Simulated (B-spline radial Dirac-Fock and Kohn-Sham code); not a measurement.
## Form factor and incoherent scattering function of V²⁺

System: the V²⁺ ion, configuration [Ar] 3d3, inside a Watson sphere of charge -2 and radius 1.8 Å (a model of the Madelung potential; inside it an electron's potential energy is raised by 16.0 eV).

These are calculated numbers from a radial finite-basis atomic code; the model is Dirac-Fock orbitals of the configuration average with a finite nucleus. f₀ is the Fourier transform of the spherical electron density, S the Waller-Hartree incoherent function, and s = sin θ/λ.

| s (Å⁻¹) | f₀ | S |
| --- | --- | --- |
| 0 | 21.000 | 0.000 |
| 0.03 | 20.890 | 0.128 |
| 0.04 | 20.806 | 0.226 |
| 0.06 | 20.569 | 0.496 |
| 0.07 | 20.418 | 0.665 |
| 0.09 | 20.058 | 1.059 |
| 0.12 | 19.391 | 1.757 |
| 0.15 | 18.604 | 2.534 |
| 0.2 | 17.132 | 3.883 |
| 0.25 | 15.591 | 5.192 |
| 0.33 | 13.260 | 7.082 |
| 0.42 | 11.094 | 8.879 |
| 0.54 | 9.064 | 10.782 |
| 0.69 | 7.573 | 12.492 |
| 0.89 | 6.453 | 14.039 |
| 1.14 | 5.387 | 15.459 |
| 1.46 | 4.101 | 16.862 |
| 1.88 | 2.780 | 18.106 |
| 2.42 | 1.841 | 19.008 |
| 3.11 | 1.355 | 19.636 |
| 3.99 | 1.089 | 20.134 |
| 5.13 | 0.842 | 20.538 |
| 6.59 | 0.578 | 20.803 |

f₀ starts at the number of electrons, 21, and has fallen to half at s ≈ 0.46 Å⁻¹. The sum of ⟨r²⟩ over the electrons is 16.66 bohr².
